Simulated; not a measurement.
Program: an electronic-structure code. Geometries: PBE0-D4/def2-TZVP. ΔE: electronic, gas phase. CCSD(T)/CBS is the MP2 limit (def2-TZVPP, def2-QZVPP) plus CCSD(T) − MP2 in def2-TZVPP, frozen cores. This one scheme is used for every species. Functionals use def2-TZVPP. B3LYP here is the variant with VWN-RPA as its local correlation; programs differ in this. One conformer a species, not always the lowest.

Reaction (cleavage of the Si–Al bond): `[OH][Al]([SiH3])[Cl]` + `OC(F)(F)F` → `FC(F)(F)O[SiH3]` + `[OH][AlH][Cl]`

Is it downhill or uphill in electronic energy at CCSD(T)/CBS, and by how much? (Best estimate.)

The program gave: Downhill: ΔE = -17.8 kcal/mol.

What do these levels give: revPBE-D4, PBE0-D4, B3LYP-D4, ωB97M-V, PBE, r2SCAN, r2SCANh, LC-ωPBE, RPA@PBE/def2-TZVPP, HF/def2-SVP, CCSD/def2-SVP, CCSD/def2-TZVPP? (Estimate.)

The calculation gave: revPBE-D4 -12.5, PBE0-D4 -13.1, B3LYP-D4 -17.8, ωB97M-V -18.9, PBE -11.5, r2SCAN -16.3, r2SCANh -16.5, LC-ωPBE -15.8, RPA@PBE/def2-TZVPP -18.0, HF/def2-SVP -19.2, CCSD/def2-SVP -15.6, CCSD/def2-TZVPP -18.0 kcal/mol.

Largest T1 diagnostic among the species: 0.012.

Leaving LDA and LC-ωPBE aside and taking each functional with its dispersion term where it has one, the values, not all of them listed here, spread over 8.0 kcal/mol, from BHLYP-D4 to PBE-D4. LDA lies −0.9 kcal/mol from PBE without D4. In def2-TZVPP, CCSD(T) changes the Hartree–Fock value by +5.2 kcal/mol (the triples alone add +0.7 kcal/mol) and MP2 changes it by +3.1 kcal/mol. From PBE to PBE0 (25 % exact exchange), in def2-TZVPP and without D4, ΔE moves by −1.5 kcal/mol.

Wall times of runs on species here (5 to 9 atoms): revPBE-D4/def2-TZVPP single point (4 runs), 0.65 to 2.2 s each on 2 to 4 threads; PBE0-D4/def2-TZVPP single point (4 runs), 0.9 to 3.2 s each on 2 to 4 threads; MP2/def2-QZVPP single point (3 runs), 11 to 19 s each on 2 to 4 threads; CCSD(T)/def2-QZVPP single point, 3.2 min on 2 threads. They ran on Arm Neoverse V1 or Arm Neoverse V2 (where recorded). Some hosts were shared, and the program was a development build.
